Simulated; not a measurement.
A set of 12 reactions (group exchange), with CCSD(T)/CBS values in kJ/mol:

```tsv
reaction	ΔE
`C=CCCC` + `CCCCO` → `CCCCCCCO` + `C=C`	13.7
`BC/N=C/[SeH]` + `B[CH2][GeH3]` → `B[CH2][GeH2][SeH]` + `BCN=C`	-88.4
`C=[N][GaH2]` + `BNC` → `B[NH][GaH2]` + `C=NC`	-30.3
`COCBF` + `B/C=C(/C)F` → `BBCOC` + `C/C(F)=C\F`	284.9
`[SiH3]C([SiH3])(Cl)Cl` + `BC(=C)O` → `C=C(O)B[SiH3]` + `[SiH3]C(Cl)Cl`	13.5
`[BH2][SbH][SiH3]` + `CCC(C)O` → `BCC(C)O` + `[CH3][SbH][SiH3]`	-0.1
`[NH2][AlH][OH]` + `COCOC` → `C[O][AlH][NH2]` + `COCO`	20.5
`O[SiH](Cl)[GeH3]` + SiH₄ → `O[SiH]([SiH3])Cl` + GeH₄	16.0
`N#CCC1CO1` + `BCl` → `ClBC1CO1` + `CC#N`	-45.6
`[OH][SnH2][SeH]` + `CC=C=N` → `CC([SeH])=C=N` + `[OH][SnH3]`	130.9
`CS[SiH](O)F` + `OC(F)CF` → `CS[SiH](O)O` + `FCC(F)F`	53.1
`B[SiH2][SiH](C)F` + `N[SiH2]F` → `B[SiH2][SiH](N)F` + `C[SiH2]F`	2.1
```

Calculated with an electronic-structure code (gas phase, PBE0-D4/def2-TZVP geometries, no zero-point term in ΔE). CCSD(T)/CBS adds triple-zeta CCSD(T) − MP2 to the extrapolated MP2 energy (def2 sets, frozen cores). This one scheme is used for every species. Double bonds are as drawn, so ΔE can hold a change between cis and trans. Functionals use def2-TZVPP. B3LYP here is the variant with VWN-RPA as its local correlation; programs differ in this. Elements past krypton have def2 core potentials. For Ga, Ge, Sb, Se, Sn outer-core shells are correlated without core-valence functions, which leaves a few kJ/mol of doubt a bond. Scalar relativity is left out up to krypton. One conformer a species, not always the lowest.

Q: Give the mean, mean absolute and largest difference (level minus CCSD(T)/CBS, kJ/mol) for: B3LYP-D4, ωB97X-V, PBE, r2SCAN, PBE0, HF/def2-TZVPP, MP2/def2-TZVPP, CCSD(T)/def2-TZVPP, HF/def2-QZVPP, MP2/def2-QZVPP, SCS-MP2/def2-QZVPP, HF/CBS(def2), MP2/CBS(def2), CCSD/CBS(def2). (An estimate is asked.)

A: The calculation gave: 
```tsv
level	mean	mean absolute	largest
B3LYP-D4	-1.4	4.3	7.5
ωB97X-V	-2.1	3.4	-11.4
PBE	-2.4	8.4	-20.1
r2SCAN	-0.8	4.7	9.0
PBE0	-2.1	5.9	-15.1
HF/def2-TZVPP	-0.5	5.5	9.0
MP2/def2-TZVPP	1.4	4.4	16.8
CCSD(T)/def2-TZVPP	-1.0	2.2	-13.3
HF/def2-QZVPP	-0.3	5.4	9.1
MP2/def2-QZVPP	2.0	3.6	16.4
SCS-MP2/def2-QZVPP	1.0	3.1	9.1
HF/CBS(def2)	-0.2	5.4	9.1
MP2/CBS(def2)	2.4	3.2	16.0
CCSD/CBS(def2)	-0.3	1.2	2.9
```

The largest T1 diagnostic in the set is 0.017, for `C=[N][GaH2]` (customary mark 0.02).

CCSD(T)/CBS is a level of theory with its own doubt, and the functionals carry their triple-zeta basis error, so these figures describe this set and don't rank the functionals.

Wall times of runs on species here (4 to 24 atoms): PBE0-D4/def2-TZVPP single point (48 runs), 0.45 to 15 s each on 2 to 4 threads, plus one NVIDIA H100 GPU for one of the runs; wB97X-V/def2-TZVPP single point (48 runs), 1.1 to 32 s each on 2 to 4 threads, plus one NVIDIA H100 GPU for one of the runs; CCSD(T)/def2-QZVPP single point (9 runs), 4.5 s to 1.9 min each on 2 to 4 threads, plus one NVIDIA H100 GPU for 4 of the runs; PBE0-D4/def2-TZVP vibrational analysis (34 runs), 3.1 s to 6.5 min each on 2 to 4 threads. They ran on various AMD EPYC, Arm Neoverse and Intel Xeon processors (where recorded). Some hosts and some GPUs were shared with other jobs. The program was a development build.
